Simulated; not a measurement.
Lu3+, configuration [Xe] 4f14 (the NIST ground configuration). Calculated with a radial shooting solver on a logarithmic mesh with Libxc functionals: Dirac Kohn-Sham, PBE, spin-unpolarised, spherical densities, finite nucleus; Fermi nuclear charge, rms radius 5.37 fm.

Unscreened Slater integrals over Kohn-Sham orbitals (cm^-1). Large and small components are both included.

| integral | value |
|---|---|
| F0(4f7/2,4f7/2) | 284180 |
| F2(4f7/2,4f7/2) | 133020 |
| F4(4f7/2,4f7/2) | 83062 |
| F6(4f7/2,4f7/2) | 59648 |
| F0(4f7/2,4f5/2) | 286810 |
| F2(4f7/2,4f5/2) | 134390 |
| F4(4f7/2,4f5/2) | 83946 |
| G2(4f7/2,4f5/2) | 133960 |
| G4(4f7/2,4f5/2) | 83695 |
| G6(4f7/2,4f5/2) | 60113 |
| F0(4f7/2,5p3/2) | 170710 |
| F2(4f7/2,5p3/2) | 55916 |
| G2(4f7/2,5p3/2) | 28218 |
| G4(4f7/2,5p3/2) | 21805 |
| F0(4f7/2,5p1/2) | 181750 |
| G4(4f7/2,5p1/2) | 25991 |
| F0(4f5/2,4f5/2) | 289500 |
| F2(4f5/2,4f5/2) | 135810 |
| F4(4f5/2,4f5/2) | 84871 |
| F0(4f5/2,5p3/2) | 171300 |
| F2(4f5/2,5p3/2) | 55309 |
| G2(4f5/2,5p3/2) | 27289 |
| G4(4f5/2,5p3/2) | 21198 |
| F0(4f5/2,5p1/2) | 182450 |
| G2(4f5/2,5p1/2) | 33135 |
| F0(5p3/2,5p3/2) | 141020 |
| F2(5p3/2,5p3/2) | 75988 |
| F0(5p3/2,5p1/2) | 146180 |
| G2(5p3/2,5p1/2) | 77480 |
| F0(5p1/2,5p1/2) | 152150 |

Time and hardware: the calculation behind this took 0.2 s of wall time on one thread (processor not recorded).
